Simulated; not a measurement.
All-electron atom: Pd4+ in [Ar] 3d10 4s1.5 4p6 4d6 5s0.5 (fractional occupations, a model configuration). Calculated with a radial shooting solver on a logarithmic mesh with Libxc functionals: scalar-relativistic Kohn-Sham, XLYP, spin-polarised, spherical densities, point nucleus; open shells are filled with parallel spins first (spin-orbit coupling, left out, can overturn this in heavy ions).

Local quantities along the radius. ELF = 1/(1 + alpha^2) is the electron localisation function; alpha = (tau - tau_W)/tau_unif compares the Pauli kinetic energy density with that of the uniform gas (summed over spins); r v_xc is r times the local exchange-correlation potential of spin up (hartree bohr). tau is taken from the large components.

r (bohr)	ELF	alpha	r v_xc
0.002888	0.999	0.02492	-0.1603
0.003309	0.999	0.02608	-0.1742
0.003821	0.999	0.02765	-0.1908
0.004378	0.999	0.02956	-0.2082
0.005056	0.999	0.03215	-0.2286
0.005793	0.999	0.03529	-0.2495
0.006637	0.998	0.03934	-0.2722
0.007665	0.998	0.04497	-0.2980
0.008781	0.997	0.05204	-0.3237
0.01014	0.996	0.06221	-0.3522
0.01162	0.994	0.07548	-0.3796
0.01331	0.991	0.09411	-0.4071
0.01537	0.985	0.1228	-0.4355
0.01761	0.974	0.1631	-0.4607
0.02034	0.951	0.2281	-0.4847
0.0233	0.905	0.3232	-0.5040
0.0267	0.820	0.4682	-0.5196
0.03083	0.673	0.6967	-0.5323
0.03533	0.508	0.9847	-0.5417
0.0408	0.371	1.303	-0.5514
0.04674	0.315	1.476	-0.5657
0.05398	0.337	1.403	-0.5986
0.06185	0.430	1.151	-0.6551
0.07085	0.564	0.8786	-0.7263
0.08183	0.689	0.6722	-0.7981
0.09375	0.753	0.5735	-0.8509
0.1083	0.756	0.5679	-0.8852
0.124	0.689	0.6722	-0.8958
0.1421	0.541	0.9205	-0.8888
0.1641	0.367	1.313	-0.8745
0.188	0.300	1.528	-0.8786
0.2172	0.370	1.304	-0.9468
0.2488	0.537	0.9294	-1.056
0.2873	0.696	0.6609	-1.152
0.3292	0.766	0.5523	-1.193
0.3771	0.762	0.5584	-1.179
0.4356	0.654	0.7271	-1.109
0.499	0.416	1.186	-1.015
0.5763	0.208	1.952	-0.9271
0.6603	0.218	1.893	-0.9295
0.7564	0.437	1.134	-1.083
0.8736	0.684	0.6803	-1.200
1.001	0.756	0.5681	-1.232
1.156	0.729	0.6093	-1.203
1.324	0.636	0.7558	-1.128
1.517	0.492	1.017	-1.024
1.752	0.328	1.430	-0.9007
2.007	0.214	1.915	-0.7864
2.318	0.146	2.421	-0.6742
2.656	0.112	2.821	-0.5749
3.068	0.088	3.218	-0.4825
3.514	0.067	3.733	-0.4403
4.026	0.044	4.686	-0.4060
4.65	0.020	6.962	-0.2242
5.327	0.007	12.09	-0.1363

On this mesh the ELF has minima near r = 0.047, 0.19, 0.58 bohr, which separate the shells, and maxima near 0.11 (0.76), 0.33 (0.77), 1.0 (0.76).

Self-consistent cycle (total energy in hartree, residual of the potential): 1: -5030.332890, 1e+01; 2: -5038.143869, 6e+00; 3: -5041.057498, 5e-01; 4: -5041.072544, 4e-01; 5: -5041.085084, 4e-02; 6: -5041.085232, 4e-03; 7: -5041.085248, 5e-04; 8: -5041.085248, 4e-05; 9: -5041.085247, 2e-05; 10: -5041.085247, 6e-07; 11: -5041.085247, 3e-07; 12: -5041.085247, 3e-07; 13: -5041.085247, 3e-09.

Timing: the run behind this took 0.3 s of wall time on one thread of Arm Neoverse N1. The host was shared with other jobs, which can slow a run.
